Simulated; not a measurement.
Reaction (silylene formation by 1,1-elimination): `[CH3][Zn][SiH2]N` → `N[SiH]` + `[CH3][ZnH]`

Calculated with an electronic-structure code (gas phase, PBE0-D4/def2-TZVP geometries, no zero-point term in ΔE). CCSD(T)/CBS adds triple-zeta CCSD(T) − MP2 to the extrapolated MP2 energy (def2 sets, frozen cores). This one scheme is used for every species. Scalar relativity is left out up to krypton. One conformer a species, not always the lowest.

`[CH3][Zn][SiH2]N`:

Cartesian coordinates in Å:
```
C -1.279 -0.214 2.461
Zn -0.351 -0.329 0.745
Si 0.794 -0.475 -1.343
N 1.076 1.113 -1.989
H -0.572 -0.274 3.293
H -2.000 -1.029 2.573
H -1.823 0.730 2.551
H 2.139 -1.103 -1.175
H 0.079 -1.399 -2.289
H 0.320 1.778 -1.993
H 1.617 1.203 -2.836
```

`N[SiH]`:

Cartesian coordinates in Å:
```
N 0.138 -0.220 -0.500
Si 0.526 0.851 0.771
H -0.674 -0.815 -0.552
H 0.732 -0.319 -1.309
H -0.722 0.504 1.590
```

`[CH3][ZnH]`:

Cartesian coordinates in Å:
```
C 0.142 -0.422 0.550
Zn -0.248 0.735 -0.959
H -0.470 -1.327 0.520
H 1.192 -0.728 0.550
H -0.058 0.086 1.497
H -0.558 1.656 -2.159
```

```csv
species,MP2/def2-TZVPP energy (Eh)
`[CH3][Zn][SiH2]N`,-2164.22658
`N[SiH]`,-345.46971
`[CH3][ZnH]`,-1818.69269
```

Work out ΔE.

ΔE = (-345.46971) + (-1818.69269) − (-2164.22658) = 0.06418 Eh = +40.3 kcal/mol. CCSD(T)/CBS gives +39.7 kcal/mol.

Largest T1 diagnostic among the species: 0.015.

Leaving LDA and LC-ωPBE aside and taking each functional with its dispersion term where it has one, the values, not all of them listed here, spread over 8.9 kcal/mol, from BLYP-D4 to r2SCAN0-D4. LDA lies +5.2 kcal/mol from PBE without D4. The D4 term adds +2.2 kcal/mol with B3LYP and +1.2 kcal/mol with PBE0; it sums over pairs of atoms, weighted by their polarisabilities, and B3LYP, whose exchange is more repulsive, gets the larger term.

B3LYP here is the variant with VWN-RPA as its local correlation; programs differ in this.

Wall times of runs on species here (5 to 11 atoms): BLYP-D4/def2-TZVPP single point (3 runs), 0.75 to 2 s each on 2 to 4 threads; PBE0-D4/def2-TZVPP single point (3 runs), 0.96 to 3.4 s each on 2 to 4 threads; LC-wPBE/def2-TZVPP single point (3 runs), 0.9 to 2.7 s each on 2 to 4 threads; CCSD(T)/def2-TZVPP single point, 4.5 s on 2 threads; PBE0-D4/def2-TZVP relaxation (3 runs), 3.7 to 31 s each on 2 to 4 threads; PBE0-D4/def2-TZVP vibrational analysis (3 runs), 20 s to 2.3 min each on 2 to 4 threads. They ran on AMD EPYC 7R13 or Arm Neoverse V2. The hosts were shared with other jobs. The program was a development build.
